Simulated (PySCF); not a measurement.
Symmetry of computed structures. Method: PBE0/pcSseg-1 in PySCF (dipole) on a GFN2-xTB geometry, gas phase. The symmetry is that of the one conformer found, every atom within 0.08 Å of its image; none is proved a minimum here.

Problem. `[CH3:1][c:2]1[cH:3][c:4]([Cl:5])[cH:6][p:7][c:8]1[CH3:9]` with H–C1–C2–C3 0° (nearest H), H–C9–C8–P7 0° (nearest H): symmetry, top, dipole?

Solution. Cs; asymmetric top; symmetry number 1; 2 operations, which sort the 17 atoms into 15 sets; dipole 2.61 D, in the ab plane, which is the mirror; heavy atoms equivalent by symmetry: none.

Problem. What symmetry has `[CH3:1][SiH:2]([CH3:3])[n:4]1[cH:5][p:6][cH:7][n:8]1` with C1–Si2–N4–C5 -120°?

Solution. Cs; near-prolate asymmetric top; symmetry number 1; 2 operations, which sort the 17 atoms into 13 sets; dipole 2.83 D, in the ac plane, which is the mirror; A, B, C = 3156, 834.1, 825.9 MHz.

Problem. `[cH:1]1[cH:2][s:3][c:4](-[c:5]2[cH:6][cH:7][o:8][cH:9]2)[cH:10]1` with S3–C4–C5–C6 180°: symmetry, top, dipole?

Solution. Cs; near-prolate asymmetric top; symmetry number 1; 2 operations, which sort the 16 atoms into 16 sets; dipole 0.99 D, in the ab plane, which is the mirror; A, B, C = 3462, 746.2, 613.9 MHz; heavy atoms equivalent by symmetry: none.

Time and hardware: 3 timed runs behind this (PBE0/pcSseg-1 NMR shielding; inputs of 16 to 17 atoms) took 31 to 44 s of wall time each, on one thread of AMD EPYC 7R43 or Intel Xeon Platinum 8488C (where recorded). Some hosts were shared with other jobs, which can slow a run.
